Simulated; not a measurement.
A set of 12 reactions (redistribution), with CCSD(T)/CBS values in kJ/mol:

```csv
reaction,ΔE
`[OH][AlH][SiH2]P` + `C[O][Zn][F]` → `[OH][AlH][Zn][F]` + `CO[SiH2]P`,-111.1
`[F][In]([O][SiH3])[O][SiH3]` + `[OH][Cd][SH]` → `[SiH3][O][In]([SH])[O][SiH3]` + `[OH][Cd][F]`,11.2
`F[SiH2]S[SiH2]Cl` + `[NH2][Hf]([NH2])([OH])[F]` → `O[SiH2]S[SiH2]Cl` + `[NH2][Hf]([NH2])([F])[F]`,-11.8
`[O]=[W]([OH])([OH])=[S]` + `F[Si]Cl` → `[O]=[W]([OH])([F])=[S]` + `O[Si]Cl`,6.9
`F[SiH2]S[SiH2]Cl` + `[SiH3][SbH2]` → `F[SiH2]S[SiH3]` + `[SiH3][SbH][Cl]`,38.9
`NBO[SiH3]` + `SB[SiH2][SeH]` → `NB[SiH2][SeH]` + `[SiH3]OBS`,7.7
`[NH2][Mg][O][SiH3]` + `C[O][GeH]([F])[F]` → `C[O][Mg][NH2]` + `[F][GeH]([F])[O][SiH3]`,30.1
`O[SiH2]OC[SiH3]` + `OBNCO` → `OBN[SiH2]O` + `OCOC[SiH3]`,39.1
`C[CH2][Ge][O]C` + `C[O][Al]([F])[Cl]` → `C[CH2][Ge][Cl]` + `C[O][Al]([F])[O]C`,0.4
`CN[SiH](N)S` + `[F][InH][F]` → `CN[SiH2]N` + `[F][In]([F])[SH]`,-2.0
`C[Se][SiH](F)Cl` + `O[SiH2][AsH2]` → `C[Se][AsH2]` + `O[SiH2][SiH](F)Cl`,73.0
`[GeH3][SiH2][GeH2][GeH3]` + `[SiH3][SiH2][GeH3]` → `[GeH3][SiH2][GeH2][SiH2][GeH2][GeH3]` + SiH₄,-29.1
```

Isolated molecules relaxed with PBE0-D4/def2-TZVP; ΔE leaves out vibrations. CBS: MP2 limit from def2 TZ/QZ plus the TZ coupled-cluster correction, frozen cores. This one scheme is used for every species. DFT in def2-TZVPP. B3LYP here is the variant with VWN-RPA as its local correlation; programs differ in this. Elements past krypton have def2 core potentials. For As, Cd, Ge, Hf, In, Mg, Sb, Se, W outer-core shells are correlated without core-valence functions, which leaves a few kJ/mol of doubt a bond. Scalar relativity is left out up to krypton. Each species was taken in one conformer, which may not be the lowest.

(1) Give the mean, mean absolute and largest difference (level minus CCSD(T)/CBS, kJ/mol) for: B3LYP-D4, ωB97X-V, ωB97M-V, B2PLYP, PBE, HF/def2-TZVPP, MP2/def2-TZVPP, SCS-MP2/def2-TZVPP, CCSD/def2-TZVPP, HF/def2-QZVPP, MP2/def2-QZVPP, SCS-MP2/def2-QZVPP, HF/CBS(def2), MP2/CBS(def2). (Estimate.)

The largest T1 diagnostic in the set is 0.023, for `[O]=[W]([OH])([OH])=[S]` (customary mark 0.02).

CCSD(T)/CBS is a level of theory with its own doubt, and the functionals carry their triple-zeta basis error, so these figures describe this set and don't rank the functionals.

Answers

(1) The program gave:
```csv
level,mean,mean absolute,largest
B3LYP-D4,-4.3,5.0,-12.3
ωB97X-V,-1.6,3.3,-6.6
ωB97M-V,-2.0,3.6,-15.6
B2PLYP,-1.5,3.4,8.5
PBE,-1.7,5.7,16.9
HF/def2-TZVPP,-2.6,7.0,17.9
MP2/def2-TZVPP,1.2,2.8,10.0
SCS-MP2/def2-TZVPP,-0.1,1.5,4.5
CCSD/def2-TZVPP,0.0,1.7,6.6
HF/def2-QZVPP,-2.4,7.3,19.8
MP2/def2-QZVPP,1.1,2.3,7.0
SCS-MP2/def2-QZVPP,-0.1,1.0,3.3
HF/CBS(def2),-2.4,7.4,20.1
MP2/CBS(def2),1.0,2.5,8.3
```

Wall times of runs on species here (3 to 20 atoms): PBE0-D4/def2-TZVPP single point (47 runs), 0.45 to 9.6 s each on 2 to 6 threads, plus one NVIDIA H100 GPU for 5 of the runs; wB97X-V/def2-TZVPP single point (47 runs), 1.5 s to 1.7 min each on 2 to 6 threads, plus one NVIDIA H100 GPU for 5 of the runs; MP2/def2-QZVPP single point (39 runs), 2.5 to 86 s each on 2 to 6 threads, plus one NVIDIA H100 GPU for 8 of the runs; PBE0-D4/def2-TZVP vibrational analysis (33 runs), 9 s to 8.5 min each on 2 to 4 threads, plus one NVIDIA H100 GPU for 2 of the runs. They ran on various AMD EPYC, Arm Neoverse and Intel Xeon processors (where recorded). Some hosts and some GPUs were shared, so the times are rough. The program was a development build.
